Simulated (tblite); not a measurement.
A geometry optimisation, step by step.

Species: C₃H₁₁BGe₂.
SMILES with atom numbers: `[CH2:1]=[CH:2][GeH2:3][BH:4][CH2:5][GeH3:6]` (hydrogens: H7, H8 on C1; H9 on C2; H10, H11 on Ge3; H12 on B4; H13, H14 on C5; H15, H16, H17 on Ge6)

Computed with GFN2-xTB (tblite), gas phase: L-BFGS steps from a force-field or distance-geometry start until the largest atomic force falls under 0.01 eV/Å. 5 of its 154 geometries are shown.

Step 0: E = -463.1483 eV, largest atomic force 1.464 eV/Å
```
atom  x, y, z in Å  |  force x, y, z in eV/Å
C1      2.356    1.045    0.101    0.041   0.030  -0.053
C2      2.425   -0.277    0.129    0.798   0.081   0.216
Ge3     0.889   -1.359    0.521   -1.267  -0.440  -0.158
B4     -0.520   -1.034   -0.916   -0.503  -0.183   0.536
C5     -1.974   -0.532   -0.512    0.398  -1.016  -0.976
Ge6    -1.891    1.291    0.158    0.187   0.669   0.445
H7      1.405    1.555    0.281    0.450  -0.071  -0.073
H8      3.237    1.646   -0.108   -0.315   0.076   0.022
H9      3.386   -0.775   -0.044   -0.294   0.248  -0.004
H10     0.303   -0.970    1.909    0.466  -0.341  -0.345
H11     1.276   -2.854    0.519    0.043   0.482   0.296
H12    -0.277   -1.319   -2.028   -0.023   0.220   0.000
H13    -2.413   -1.195    0.263    0.168   0.495  -0.393
H14    -2.615   -0.547   -1.424    0.026   0.002   0.710
H15    -1.222    2.214   -0.897   -0.330  -0.287   0.503
H16    -3.323    1.799    0.467    0.573  -0.099  -0.129
H17    -1.051    1.325    1.470   -0.418   0.134  -0.594
```

Step 38: E = -463.4657 eV, largest atomic force 0.057 eV/Å
```
atom  x, y, z in Å  |  force x, y, z in eV/Å
C1      2.353    1.050    0.112   -0.013   0.006   0.006
C2      2.393   -0.269    0.202    0.033   0.018  -0.012
Ge3     0.817   -1.407    0.469    0.000  -0.032   0.008
B4     -0.589   -1.024   -0.917   -0.046  -0.004  -0.002
C5     -2.018   -0.635   -0.495    0.000   0.022   0.009
Ge6    -1.826    1.266    0.081   -0.005  -0.052  -0.010
H7      1.427    1.597    0.235   -0.017   0.008  -0.009
H8      3.229    1.653   -0.081   -0.009  -0.010   0.020
H9      3.345   -0.764    0.059    0.021  -0.018   0.023
H10     0.357   -1.215    1.900    0.029   0.005  -0.010
H11     1.381   -2.808    0.517   -0.013   0.010  -0.013
H12    -0.276   -0.949   -2.044   -0.011  -0.002  -0.022
H13    -2.401   -1.151    0.389   -0.003   0.027  -0.026
H14    -2.781   -0.661   -1.277    0.037  -0.008   0.043
H15    -1.185    2.132   -0.958   -0.003   0.009  -0.004
H16    -3.195    1.820    0.351   -0.026   0.006  -0.018
H17    -1.039    1.376    1.346    0.025   0.014   0.016
```

Step 76: E = -463.4839 eV, largest atomic force 0.107 eV/Å
```
atom  x, y, z in Å  |  force x, y, z in eV/Å
C1      2.323    1.040    0.116   -0.022  -0.017  -0.019
C2      2.408   -0.261    0.337   -0.001  -0.011   0.022
Ge3     0.877   -1.492    0.334   -0.017   0.034   0.100
B4     -0.628   -1.011   -0.911   -0.022   0.011  -0.037
C5     -2.003   -0.603   -0.353   -0.018  -0.019  -0.010
Ge6    -1.836    1.349    0.016    0.002   0.009   0.010
H7      1.375    1.516   -0.102    0.007  -0.003  -0.017
H8      3.182    1.694    0.135   -0.013   0.011   0.005
H9      3.381   -0.686    0.553   -0.007  -0.003  -0.009
H10     0.464   -1.595    1.792    0.032  -0.016  -0.057
H11     1.495   -2.850    0.104    0.013  -0.004  -0.003
H12    -0.447   -0.961   -2.069    0.019   0.005   0.021
H13    -2.269   -1.050    0.608   -0.010   0.028  -0.037
H14    -2.847   -0.714   -1.038    0.017   0.005   0.015
H15    -1.228    2.128   -1.113    0.011  -0.031   0.020
H16    -3.215    1.907    0.223    0.002  -0.010   0.026
H17    -1.039    1.602    1.258    0.007   0.012  -0.030
```

Step 115: E = -463.4999 eV, largest atomic force 0.045 eV/Å
```
atom  x, y, z in Å  |  force x, y, z in eV/Å
C1      2.210    1.011    0.019    0.007  -0.014   0.003
C2      2.314   -0.227    0.472   -0.027  -0.009   0.013
Ge3     0.880   -1.560    0.361    0.008  -0.018  -0.039
B4     -0.609   -1.020   -0.883    0.020   0.004   0.014
C5     -1.984   -0.564   -0.366    0.015   0.025   0.008
Ge6    -1.766    1.379    0.032    0.013  -0.033   0.027
H7      1.304    1.363   -0.456   -0.010   0.008  -0.019
H8      3.009    1.734    0.094    0.022   0.015  -0.003
H9      3.242   -0.536    0.937    0.007   0.005   0.006
H10     0.517   -1.856    1.800   -0.014   0.007   0.002
H11     1.601   -2.834   -0.023   -0.009   0.015   0.016
H12    -0.382   -0.949   -2.031   -0.005   0.003  -0.016
H13    -2.308   -1.008    0.576    0.006  -0.007   0.013
H14    -2.804   -0.631   -1.083   -0.018   0.002  -0.011
H15    -1.308    2.169   -1.155    0.009  -0.005  -0.006
H16    -3.107    1.921    0.433   -0.013   0.003   0.002
H17    -0.815    1.620    1.161   -0.012   0.000  -0.009
```

Step 153: E = -463.5036 eV, largest atomic force 0.008 eV/Å
```
atom  x, y, z in Å  |  force x, y, z in eV/Å
C1      2.218    1.007   -0.044    0.004  -0.001  -0.001
C2      2.276   -0.194    0.507   -0.001  -0.001   0.000
Ge3     0.861   -1.542    0.354   -0.003   0.004  -0.006
B4     -0.607   -1.016   -0.919    0.002  -0.005   0.001
C5     -1.982   -0.574   -0.388    0.002   0.002  -0.003
Ge6    -1.736    1.349    0.074    0.002  -0.001   0.007
H7      1.362    1.319   -0.629   -0.003   0.002  -0.004
H8      3.009    1.737    0.052    0.003   0.004   0.002
H9      3.156   -0.461    1.081   -0.003  -0.001  -0.001
H10     0.435   -1.809    1.783    0.001  -0.001   0.004
H11     1.604   -2.817    0.030    0.000  -0.004   0.001
H12    -0.384   -0.934   -2.068    0.005   0.001   0.004
H13    -2.300   -1.046    0.543    0.001  -0.001  -0.003
H14    -2.808   -0.614   -1.101   -0.005  -0.001   0.001
H15    -1.288    2.173   -1.094   -0.002   0.000  -0.004
H16    -3.064    1.891    0.517   -0.002   0.003  -0.002
H17    -0.758    1.540    1.188   -0.001   0.002   0.005
```

Task: Summarise the path.

Result: The energy falls by 0.3554 eV from step 0 to step 153; nine tenths of that is first reached at step 45. It falls at every step. The largest force goes from 1.464 to 0.008 eV/Å. Among the bonds Ge6–H17 changes most, from 1.558 to 1.494 Å; the atoms move by 0.518 Å rms after alignment.

Task: Follow the three bonds and two angles with the largest change from start to end.

Result: 
```json
{"step": "0", "E above end (eV)": "0.3554", "largest force (eV/Å)": "1.464", "Ge6–H17 (Å)": "1.558", "Ge6–H15 (Å)": "1.553", "B4–C5 (Å)": "1.590", "H10–Ge3–H11 (°)": "109.7", "B4–C5–H14 (°)": "108.3"}
{"step": "7", "E above end (eV)": "0.0867", "largest force (eV/Å)": "0.337", "Ge6–H17 (Å)": "1.495", "Ge6–H15 (Å)": "1.493", "B4–C5 (Å)": "1.547", "H10–Ge3–H11 (°)": "104.3", "B4–C5–H14 (°)": "113.8"}
{"step": "13", "E above end (eV)": "0.0642", "largest force (eV/Å)": "0.110", "Ge6–H17 (Å)": "1.497", "Ge6–H15 (Å)": "1.498", "B4–C5 (Å)": "1.546", "H10–Ge3–H11 (°)": "101.3", "B4–C5–H14 (°)": "115.5"}
{"step": "20", "E above end (eV)": "0.0550", "largest force (eV/Å)": "0.081", "Ge6–H17 (Å)": "1.492", "Ge6–H15 (Å)": "1.496", "B4–C5 (Å)": "1.542", "H10–Ge3–H11 (°)": "101.7", "B4–C5–H14 (°)": "115.4"}
{"step": "27", "E above end (eV)": "0.0495", "largest force (eV/Å)": "0.080", "Ge6–H17 (Å)": "1.495", "Ge6–H15 (Å)": "1.497", "B4–C5 (Å)": "1.541", "H10–Ge3–H11 (°)": "102.1", "B4–C5–H14 (°)": "115.1"}
{"step": "33", "E above end (eV)": "0.0413", "largest force (eV/Å)": "0.087", "Ge6–H17 (Å)": "1.499", "Ge6–H15 (Å)": "1.499", "B4–C5 (Å)": "1.539", "H10–Ge3–H11 (°)": "101.9", "B4–C5–H14 (°)": "116.2"}
{"step": "40", "E above end (eV)": "0.0372", "largest force (eV/Å)": "0.043", "Ge6–H17 (Å)": "1.494", "Ge6–H15 (Å)": "1.497", "B4–C5 (Å)": "1.539", "H10–Ge3–H11 (°)": "101.5", "B4–C5–H14 (°)": "116.2"}
{"step": "47", "E above end (eV)": "0.0347", "largest force (eV/Å)": "0.071", "Ge6–H17 (Å)": "1.496", "Ge6–H15 (Å)": "1.496", "B4–C5 (Å)": "1.539", "H10–Ge3–H11 (°)": "101.5", "B4–C5–H14 (°)": "116.3"}
{"step": "53", "E above end (eV)": "0.0318", "largest force (eV/Å)": "0.082", "Ge6–H17 (Å)": "1.495", "Ge6–H15 (Å)": "1.497", "B4–C5 (Å)": "1.535", "H10–Ge3–H11 (°)": "101.5", "B4–C5–H14 (°)": "116.4"}
{"step": "60", "E above end (eV)": "0.0292", "largest force (eV/Å)": "0.089", "Ge6–H17 (Å)": "1.496", "Ge6–H15 (Å)": "1.499", "B4–C5 (Å)": "1.539", "H10–Ge3–H11 (°)": "101.6", "B4–C5–H14 (°)": "116.3"}
{"step": "67", "E above end (eV)": "0.0248", "largest force (eV/Å)": "0.074", "Ge6–H17 (Å)": "1.496", "Ge6–H15 (Å)": "1.496", "B4–C5 (Å)": "1.541", "H10–Ge3–H11 (°)": "101.2", "B4–C5–H14 (°)": "116.4"}
{"step": "73", "E above end (eV)": "0.0210", "largest force (eV/Å)": "0.039", "Ge6–H17 (Å)": "1.496", "Ge6–H15 (Å)": "1.499", "B4–C5 (Å)": "1.540", "H10–Ge3–H11 (°)": "101.1", "B4–C5–H14 (°)": "115.9"}
{"step": "80", "E above end (eV)": "0.0176", "largest force (eV/Å)": "0.055", "Ge6–H17 (Å)": "1.495", "Ge6–H15 (Å)": "1.497", "B4–C5 (Å)": "1.539", "H10–Ge3–H11 (°)": "101.2", "B4–C5–H14 (°)": "116.4"}
{"step": "86", "E above end (eV)": "0.0155", "largest force (eV/Å)": "0.062", "Ge6–H17 (Å)": "1.496", "Ge6–H15 (Å)": "1.500", "B4–C5 (Å)": "1.538", "H10–Ge3–H11 (°)": "100.9", "B4–C5–H14 (°)": "116.0"}
{"step": "93", "E above end (eV)": "0.0103", "largest force (eV/Å)": "0.042", "Ge6–H17 (Å)": "1.495", "Ge6–H15 (Å)": "1.499", "B4–C5 (Å)": "1.539", "H10–Ge3–H11 (°)": "101.0", "B4–C5–H14 (°)": "115.3"}
{"step": "100", "E above end (eV)": "0.0088", "largest force (eV/Å)": "0.033", "Ge6–H17 (Å)": "1.496", "Ge6–H15 (Å)": "1.498", "B4–C5 (Å)": "1.540", "H10–Ge3–H11 (°)": "101.0", "B4–C5–H14 (°)": "115.4"}
{"step": "106", "E above end (eV)": "0.0062", "largest force (eV/Å)": "0.041", "Ge6–H17 (Å)": "1.495", "Ge6–H15 (Å)": "1.497", "B4–C5 (Å)": "1.539", "H10–Ge3–H11 (°)": "100.5", "B4–C5–H14 (°)": "115.6"}
{"step": "113", "E above end (eV)": "0.0043", "largest force (eV/Å)": "0.023", "Ge6–H17 (Å)": "1.495", "Ge6–H15 (Å)": "1.499", "B4–C5 (Å)": "1.539", "H10–Ge3–H11 (°)": "100.9", "B4–C5–H14 (°)": "115.6"}
{"step": "120", "E above end (eV)": "0.0027", "largest force (eV/Å)": "0.032", "Ge6–H17 (Å)": "1.495", "Ge6–H15 (Å)": "1.499", "B4–C5 (Å)": "1.540", "H10–Ge3–H11 (°)": "101.2", "B4–C5–H14 (°)": "115.7"}
{"step": "126", "E above end (eV)": "0.0017", "largest force (eV/Å)": "0.020", "Ge6–H17 (Å)": "1.496", "Ge6–H15 (Å)": "1.498", "B4–C5 (Å)": "1.539", "H10–Ge3–H11 (°)": "101.1", "B4–C5–H14 (°)": "115.8"}
{"step": "133", "E above end (eV)": "0.0011", "largest force (eV/Å)": "0.026", "Ge6–H17 (Å)": "1.494", "Ge6–H15 (Å)": "1.497", "B4–C5 (Å)": "1.539", "H10–Ge3–H11 (°)": "100.8", "B4–C5–H14 (°)": "116.0"}
{"step": "140", "E above end (eV)": "0.0007", "largest force (eV/Å)": "0.022", "Ge6–H17 (Å)": "1.495", "Ge6–H15 (Å)": "1.499", "B4–C5 (Å)": "1.539", "H10–Ge3–H11 (°)": "101.0", "B4–C5–H14 (°)": "115.9"}
{"step": "146", "E above end (eV)": "0.0003", "largest force (eV/Å)": "0.023", "Ge6–H17 (Å)": "1.495", "Ge6–H15 (Å)": "1.499", "B4–C5 (Å)": "1.539", "H10–Ge3–H11 (°)": "101.1", "B4–C5–H14 (°)": "116.2"}
{"step": "153", "E above end (eV)": "0.0000", "largest force (eV/Å)": "0.008", "Ge6–H17 (Å)": "1.494", "Ge6–H15 (Å)": "1.498", "B4–C5 (Å)": "1.539", "H10–Ge3–H11 (°)": "101.0", "B4–C5–H14 (°)": "116.1"}
```

The cost below is that of the whole relaxation. Time: 0.84 s of wall time. Hardware: one thread, Arm Neoverse V2 (aarch64), on a shared host.
